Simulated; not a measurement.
Reactions of C2H6FNSi, SMILES `C[SiH](F)C=N`.

Computed with an electronic-structure code on PBE0-D4/def2-TZVP structures; ΔE is electronic, products minus reactants. CCSD(T)/CBS is the MP2 limit (def2-TZVPP, def2-QZVPP) plus CCSD(T) − MP2 in def2-TZVPP, frozen cores. This one scheme is used for every species. DFT in def2-TZVPP. B3LYP here is the variant with VWN-RPA as its local correlation; programs differ in this. Each species was taken in one conformer, which may not be the lowest.

| reaction | HF/CBS(def2) (kJ/mol) | B3LYP-D4 (kJ/mol) |
| --- | --- | --- |
| `C[SiH](F)C=N` + `CC(O)(F)F` → `C[SiH](F)F` + `CC(O)(F)C=N` | -169 | -163 |
| `C[SiH](F)C=N` + `OC(S)S` → `CSC(O)S` + `N=C[SiH2]F` | 56 | 57 |
| `C[SiH](F)C=N` + `NC(=O)S` → `C[SiH](F)S` + `N=CC(N)=O` | -115 | -103 |
| `C[SiH](F)C=N` + `C=C=C` → `C=C=C[SiH](C)F` + `C=N` | -31 | -29 |

Question: Give the CCSD(T)/CBS values in the same order. (Best estimate.)

Answer: Computed: -173, 57, -109, -30 kJ/mol.

Largest T1 diagnostic: 0.015, for `NC(=O)S`.

Wall-clock times of runs on species here: PBE0-D4/def2-TZVP vibrational analysis (9 runs), 11 s to 2.6 min each. They ran on 2 to 4 threads of various AMD EPYC and Arm Neoverse processors (where recorded). Some shared hosts; development build.
